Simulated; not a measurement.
One geometry of Si₆C, several levels of theory.

```yaml
crystal:
  periodic: [false, false, false]
  atoms:
    - {symbol: Si, position_ang: [0.603115, 0.224839, -2.152518]}
    - {symbol: Si, position_ang: [1.988860, 0.434028, 0.951015]}
    - {symbol: Si, position_ang: [-2.075424, -0.811610, 0.981502]}
    - {symbol: Si, position_ang: [-0.231111, 0.495358, 1.502216]}
    - {symbol: Si, position_ang: [0.347987, -1.393549, -0.061377]}
    - {symbol: Si, position_ang: [-1.293916, 0.334620, -0.877615]}
    - {symbol: C, position_ang: [0.660500, 0.716314, -0.343213]}
basis:
  gaussian: {orbitals: STO-3G}
hamiltonian: {xc: hf}
scf: {omitted_lower_state_checks: [starts]}
output: {orbitals: {seedname: orbitals}}
```

The file start.molden holds the orbitals of an earlier run on this structure, at another level or in another basis.

```sh
$ dft run in.yaml --threads 4 --pin off --events-out ev --progress --plain --max-ram 4787MiB
```

It prints (some lines left out):

```
Functional definition: HF
667 factors; integrals over basis functions are off by at most 3.4e-5 eV
mean field evaluation 1: about -47640.1333 eV, gradient 1.0e1 eV
mean field evaluation 2: about -47640.2571 eV, gradient 1.0e1 eV
mean field evaluation 4: about -47640.9399 eV, gradient 2.8e0 eV
mean field evaluation 8: about -47640.9907 eV, gradient 2.4e-4 eV
mean field -47640.99029033 eV, -1750.7741009466 hartree, gradient 1.7e-5 eV, S^2 0.000000; 0 other end points of the search recorded, 0 dependent functions left out
reference -47640.99029033 eV, -1750.7741009466 hartree; 45, 45 occupied and 14, 14 virtual orbitals, 667 factors
Total energy: -47640.99029033 eV, -1750.7741009466 hartree
Checks for a lower state left out: starts
```

It took 0.86 s on 4 threads of Intel Xeon Platinum 8375C on a shared host.

The first input with `gaussian: {orbitals: def2-TZVPP, initial_orbitals: start.molden}`, `correlation: {method: ccsd_t}` and without the key `hamiltonian` (abridged; 6 min):

```
Functional definition: HF
mean field -48200.89137541 eV, -1771.3500863088 hartree, gradient 3.0e-6 eV, S^2 0.000000
31 core orbitals not correlated: weight in the atoms' cores, before any rotation towards them, 1.000 or more for the frozen orbitals, at most 0.000 for the correlated occupied ones
second order -23.37918506 eV of doubles, -0.00000000 eV of singles
cycle   1  -21.62044101 eV  change     1.8e0 eV  update   2.4e-1
cycle   2  -22.86959013 eV  change    -1.2e0 eV  update   9.4e-2
cycle   3  -23.09759206 eV  change   -2.3e-1 eV  update   3.2e-2
cycle   4  -23.07275350 eV  change    2.5e-2 eV  update   1.0e-2
cycle   5  -23.07209443 eV  change    6.6e-4 eV  update   6.0e-3
cycle   6  -23.07270284 eV  change   -6.1e-4 eV  update   2.4e-3
cycle   7  -23.07034204 eV  change    2.4e-3 eV  update   1.2e-3
cycle   8  -23.07033231 eV  change    9.7e-6 eV  update   4.6e-4
cycle   9  -23.07087102 eV  change   -5.4e-4 eV  update   2.5e-4
cycle  10  -23.07079138 eV  change    8.0e-5 eV  update   1.0e-4
cycle  11  -23.07071198 eV  change    7.9e-5 eV  update   4.8e-5
cycle  12  -23.07078373 eV  change   -7.2e-5 eV  update   2.3e-5
cycle  13  -23.07075491 eV  change    2.9e-5 eV  update   1.1e-5
perturbative correction -2.13305387 eV, -0.0783882841 hartree
Total energy: -48226.09518419 eV, -1772.2763091977 hartree
Checks for a lower state left out: starts
```

The first input with `gaussian: {orbitals: def2-TZVPD, initial_orbitals: start.molden}`, `hamiltonian: {xc: pbe0, dispersion: d4}` (abridged; 12 s):

```
Functional definition: PBE0
mean field -48280.74137711 eV, -1774.2845197468 hartree, gradient 1.5e-5 eV, S^2 0.000000
Total energy: -48281.25225299 eV, -1774.3032940890 hartree
Checks for a lower state left out: starts
```

As the first input, with `gaussian: {orbitals: def2-TZVP, initial_orbitals: start.molden}`, `hamiltonian: {xc: pbe, dispersion: d4}` (abridged; 3.1 s):

```
Functional definition: PBE
mean field -48277.02706931 eV, -1774.1480214529 hartree, gradient 1.6e-5 eV, S^2 0.000000
Total energy: -48277.62360867 eV, -1774.1699438699 hartree
Checks for a lower state left out: starts
```

First input, but with `gaussian: {orbitals: def2-TZVP, initial_orbitals: start.molden}`, `hamiltonian: {xc: {name: B97M-V}}` (abridged; 10 s):

```
Functional definition: B97M-V
mean field -48290.08089753 eV, -1774.6277407916 hartree, gradient 7.6e-5 eV, S^2 0.000000
Total energy: -48290.08095133 eV, -1774.6277427689 hartree
Checks for a lower state left out: starts
```

The first input with `gaussian: {orbitals: def2-TZVP, initial_orbitals: start.molden}`, `hamiltonian: {xc: {name: B2PLYP}}` and without the key `output` (abridged; 13 s):

```
Functional definition: B2PLYP
mean field -48272.72591374 eV, -1773.9899569013 hartree, gradient 1.9e-6 eV, S^2 0.000000
31 core orbitals not correlated: weight in the atoms' cores, before any rotation towards them, 1.000 or more for the frozen orbitals, at most 0.000 for the correlated occupied ones
second order -29.99398755 eV of doubles, -0.00000000 eV of singles
Total energy: -48280.82444892 eV, -1774.2875725794 hartree
Checks for a lower state left out: starts
```

As the first input, with `gaussian: {orbitals: def2-TZVPD, initial_orbitals: start.molden}`, `hamiltonian: {xc: pbe, dispersion: d4}` (abridged; 6 s):

```
Functional definition: PBE
mean field -48277.05676184 eV, -1774.1491126334 hartree, gradient 2.8e-5 eV, S^2 0.000000
Total energy: -48277.65330767 eV, -1774.1710352882 hartree
Checks for a lower state left out: starts
```

Geometry: PBE0-D4/def2-SVP.

Correlated methods freeze 31 core orbitals. At CCSD(T)/def2-TZVPP T1 of the charge 0 singlet is large (up to 0.023), so the single-reference result is doubtful. The structure comes from a short search, and lower isomers may exist.
